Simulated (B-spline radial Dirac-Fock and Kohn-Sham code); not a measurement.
**Electron momentum distribution of No²¹⁺: Compton profiles**

System: the No²¹⁺ ion in the configuration 1s2 2s2 2p6 3s2 3p6 3d10 4s2 4p6 4d10 4f14 5s2 5p6 5d10 5f1 6s2.

The computed values come from a radial atomic solver: the impulse approximation on Dirac-Fock orbitals of the configuration average with a finite nucleus. pz is in atomic units of momentum; subshell profiles are per electron, for a selection of subshells; open shells are spread over both j values by their weights.

```csv
pz,J total,J 3p3/2,J 4f7/2,J 5d5/2,J 6s1/2
0,5.182,0.0333,0.0394,0.108,0.306
0.21,5.163,0.0333,0.0394,0.108,0.298
0.31,5.140,0.0333,0.0394,0.108,0.289
0.45,5.096,0.0333,0.0394,0.108,0.271
0.65,5.012,0.0333,0.0394,0.108,0.238
0.95,4.855,0.0333,0.0394,0.107,0.180
1.4,4.603,0.0333,0.0394,0.107,0.104
2,4.293,0.0332,0.0394,0.104,0.0538
2.9,3.790,0.0331,0.0394,0.0890,0.0467
4.3,2.837,0.0327,0.0391,0.0467,0.0210
6.2,2.025,0.0311,0.0373,0.0110,0.00790
9,1.414,0.0263,0.0297,0.00645,0.00356
13,0.8084,0.0165,0.0157,0.00270,0.00105
19,0.4031,0.00537,0.00430,0.000528,0.000406
28,0.1781,0.00153,0.000543,0.000403,0.000100
41,0.07024,0.00131,3.53e-05,0.000103,4.71e-05
59,0.02629,0.000547,1.53e-06,1.23e-05,5.32e-06
86,0.009481,0.000107,< 1e-6,< 1e-6,2.97e-06
120,0.003829,1.75e-05,< 1e-6,< 1e-6,1.98e-06
```

J(0) = 5.182. The 5d5/2 subshell gives the largest part, 12 %.

Mean momentum ⟨p⟩ by subshell (a.u.): 1s1/2 138, 2s1/2 48.9, 2p1/2 62.8, 2p3/2 46.7, 3s1/2 23.7, 3p1/2 28.1, 3p3/2 23.3, 3d3/2 28.0, 3d5/2 26.7, 4s1/2 12.8, 4p1/2 14.4, 4p3/2 12.5, 4d3/2 14.1, 4d5/2 13.6, 4f5/2 15.1, 4f7/2 14.8, 5s1/2 6.90, 5p1/2 7.46, 5p3/2 6.64, 5d3/2 7.08, 5d5/2 6.85, 5f5/2 6.91, 5f7/2 6.82, 6s1/2 4.18.
